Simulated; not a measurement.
The gold ion Au+, configuration [Kr] 4d10 4f14 5s2 5p5 5d10 6p1 (not the ground configuration). Method: scalar-relativistic Kohn-Sham, r2SCAN, spin-polarised, spherical densities, finite nucleus; open shells are filled with parallel spins first (spin-orbit coupling, left out, can overturn this in heavy ions); meta-GGA in the generalised Kohn-Sham scheme; Fermi nuclear charge, rms radius 5.4371 fm; computed with a radial shooting solver on a logarithmic mesh with Libxc functionals.

Normalised radial functions P(r) = r R(r), r in bohr:

```
   r/bohr * 5p up, o 6p up (the largest magnitude, 1.08, reaches the edge; | marks zero, & curves that meet)
0.0006333                             &
0.0008652                             &
 0.001182                             &
 0.001602                             &
 0.002188                             &
  0.00299                             &
 0.004084                             o*
  0.00558                             o*
 0.007623                             o *
  0.01033                             |o*
  0.01411                             |o  *
  0.01928                             |o   *
  0.02634                             | o    *
  0.03599                             | o    *
  0.04916                             | o   *
  0.06663                             o *
  0.09103                        *   o|
   0.1244                   *      o  |
   0.1699                      *    o |
   0.2321                             |o  *
   0.3171                             |   o          *
   0.4297                             | o       *
   0.5871                    *     o  |
   0.8021   *                  o      |
    1.096  *                      o   |
    1.497             *               |   o
    2.029                       *     |           o
    2.772                            *|              o
    3.786                             *            o
    5.173                             *       o
    7.067                             *  o
    9.655                             *o
```

5p up: eigenvalue -77.165 eV, 3 radial nodes at r = 0.0727, 0.210, 0.515 bohr, <r> = 1.06 bohr, 90 % of the charge inside 1.54 bohr. 6p up: eigenvalue -8.549 eV, 4 radial nodes at r = 0.0726, 0.209, 0.502, 1.29 bohr, <r> = 3.41 bohr, 90 % of the charge inside 5.05 bohr.

The run behind this took 0.21 s (wall time) on one thread (processor not recorded).
